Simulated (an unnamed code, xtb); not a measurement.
C5H9Ga: which of two structures lies lower

Structure X: `C=C[CH2][GaH][CH]=C`, a singlet. Structure Y: a singlet given by its coordinates. Both are isolated molecules in the gas phase, relaxed with B3LYP-D3(BJ)/def2-SVP; the shapes shown needn't be the lowest conformers.

X (Å):

```xyz
15

C    -2.0620    0.8405    0.0697
C    -1.4691    1.1987    1.2239
C    -0.1617    1.9074    1.3573
C     1.8249   -0.1043   -0.5668
C     2.5576   -1.2120   -0.7655
Ga    1.0270    0.3043    1.1785
H    -2.9934    0.2695    0.0617
H    -1.6435    1.1262   -0.9015
H    -1.9381    0.8742    2.1622
H     0.0312    2.6008    0.5255
H    -0.0601    2.4317    2.3166
H     1.1878   -0.7270    2.3583
H     1.7011    0.5827   -1.4151
H     2.7261   -1.9458    0.0324
H     3.0251   -1.4481   -1.7306
```

Y (Å):

| atom | x (Å) | y (Å) | z (Å) |
| --- | --- | --- | --- |
| C | -0.5490 | -0.8337 | 0.9756 |
| C | -0.5273 | 2.4787 | -0.8628 |
| C | 0.6942 | 2.0374 | -0.2020 |
| C | 1.1266 | 0.7417 | -0.0926 |
| C | 0.2493 | -0.4710 | -0.2872 |
| Ga | 0.4064 | 1.7428 | -2.7089 |
| H | 0.1277 | -1.0400 | 1.8201 |
| H | -1.2068 | -0.0026 | 1.2747 |
| H | -1.1733 | -1.7275 | 0.8136 |
| H | -0.7522 | 3.5487 | -0.7909 |
| H | -1.4249 | 1.8630 | -0.7160 |
| H | 1.4281 | 2.8167 | 0.0427 |
| H | 2.1224 | 0.5652 | 0.3255 |
| H | -0.4681 | -0.3125 | -1.1157 |
| H | 0.8686 | -1.3309 | -0.5901 |

Close contacts (Å): C1–C5 1.54, C2–C3 1.46, C2–Ga6 2.20, C3–C4 1.37, C3–Ga6 2.54, C4–C5 1.51, C1–H7 1.10, C1–H8 1.10, C1–H9 1.10, C2–H10 1.10, C2–H11 1.10, C3–H12 1.10, C4–H13 1.09, C5–H14 1.11, C5–H15 1.10.

Which of the two would you expect CCSD(T)/def2-SVP + ΔMP2/def2-TZVPP electronic energies to favour?

Structure Y; the calculation gives E(Y) − E(X) = −16.1 kcal/mol.

Level by level:

| level | geometry | E(Y) − E(X) (kcal/mol) | departure from the last row (kcal/mol) | job, with rough time for the two |
| --- | --- | --- | --- | --- |
| B3LYP-D3(BJ)/def2-SVP | B3LYP-D3(BJ)/def2-SVP | −23.9 | −7.8 | optimisation, 3.2 min |
| HF/def2-SVP | B3LYP-D3(BJ)/def2-SVP | −12.8 | +3.4 | part of the CCSD(T) run |
| MP2/def2-SVP | B3LYP-D3(BJ)/def2-SVP | −18.1 | −1.9 | part of the CCSD(T) run |
| CCSD(T)/def2-SVP | B3LYP-D3(BJ)/def2-SVP | −17.9 | −1.8 | single point |
| CCSD(T)/def2-SVP + ΔMP2/def2-TZVPP | B3LYP-D3(BJ)/def2-SVP | −16.1 |  | single point, 94 s |

None of the levels shown reverses the order. The largest departure from CCSD(T)/def2-SVP + ΔMP2/def2-TZVPP is that of B3LYP-D3(BJ)/def2-SVP, 7.8 kcal/mol. Levels run at GFN2-xTB geometries aren't shown. The last row adds to CCSD(T) the change of the MP2 difference between the two basis sets, here +1.8 kcal/mol.

With thermal terms from frequencies at re-optimised GFN2-xTB minima (ideal gas, soft modes damped towards free rotors, one conformer each, 298.15 K, 1 atm): the zero-point term adds +6.6 kcal/mol; ΔH is −10.5 and ΔG −8.5 kcal/mol.

The correlated steps freeze 14 core orbitals; the filled d shell of Ga is correlated, in a basis made for valence electrons. Codes used: unnamed code, xtb 6.7.1; the last row on 4 threads of Arm Neoverse V1 on a shared host.

Wall times with 15 atoms in the input: unnamed code (10 runs), 0.77 s to 2.6 min each. They ran on 4 threads of Arm Neoverse V1. Each time covers all that its run computed. The machines were shared, so the times are rough. The unnamed code was a development build.
